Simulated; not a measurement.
Reactions of CH5BO2 (`CB(O)O`).

Computed with an electronic-structure code on PBE0-D4/def2-TZVP structures; ΔE is electronic, products minus reactants. CCSD(T)/CBS is the MP2 limit (def2-TZVPP, def2-QZVPP) plus CCSD(T) − MP2 in def2-TZVPP, frozen cores. This one scheme is used for every species. Elements past krypton have def2 core potentials. For Br, In, Te outer-core shells are correlated without core-valence functions, which leaves a few kJ/mol of doubt a bond. Scalar relativity is left out up to krypton. Each species was taken in one conformer, which may not be the lowest.

Problem. Order these by ΔE at CCSD(T)/CBS, lowest first. (Best estimate.)
A. `CB(O)O` + `OB(O)O` → `OB(O)OB(O)O` + CH₄
B. `CB(O)O` + `OCS` → `CB(O)SCO` + H₂O
C. `CB(O)O` + H₂S → `CB(O)S` + H₂O
D. `CB(O)O` + H₂S → `OB(O)S` + CH₄
E. `CB(O)O` + `C[N](C)[In]([OH])[O][SiH3]` → `C[O][In]([O][SiH3])[N](C)C` + `OBO`
F. `CB(O)O` + `[SiH3][TeH]` → `OB(O)[Te][SiH3]` + CH₄
G. `CB(O)O` + `C=C(O)Cl` → `C=C(Cl)OC` + `OBO`
H. `CB(O)O` + HBr → `CB(O)Br` + H₂O

Solution. A (-1.29 eV), D (-0.65 eV), F (-0.54 eV), H (+0.27 eV), B (+0.41 eV), C (+0.51 eV), G (+0.81 eV), E (+1.02 eV).

Largest T1 diagnostic: 0.015, for `C[O][In]([O][SiH3])[N](C)C`.

Wall times of runs on species here: PBE0-D4/def2-TZVP vibrational analysis (13 runs), 0.8 s to 3.9 min each. They ran on 2 to 4 threads of various AMD EPYC and Intel Xeon processors (where recorded). Some shared hosts; development build.
